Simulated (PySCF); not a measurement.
Spinor energies of Fr⁸³⁺ (francium, charge +83)

Start: [He] 2s2. Calculated with PySCF 2.14 in an uncontracted even-tempered set (16 s from 20 bohr⁻², ratio 2.6; 14 p from 25 bohr⁻², ratio 2.6; 7 d from 26 bohr⁻², ratio 2.8; 4 f from 490 bohr⁻², ratio 2.8): generalised Hartree-Fock with the X2C-1e Hamiltonian and a Gaussian nucleus; spin-orbit coupling (SO) screened by Boettger's factors.

```
spinor shell  electrons  ε, screened SO (eV)  weight of nominal j (screened SO)  rms radius, screened SO (bohr)
       1s1/2          2            -113005.5                              1.000                          0.0165
       2s1/2          2             -28307.9                              1.000                          0.0646
```

```json
{"quantity": "E (hartree)", "screened SO": "-10557.09726"}
{"quantity": "M_J", "screened SO": "0"}
{"quantity": "⟨J²⟩", "screened SO": "0.000"}
{"quantity": "⟨L²⟩", "screened SO": "0.000"}
{"quantity": "⟨S²⟩", "screened SO": "0.000"}
```

Breit and QED terms are absent; they matter most for the inner s and p1/2 levels.

Densities and radii are taken from the X2C orbitals without a picture-change correction, which distorts them close to the nucleus.
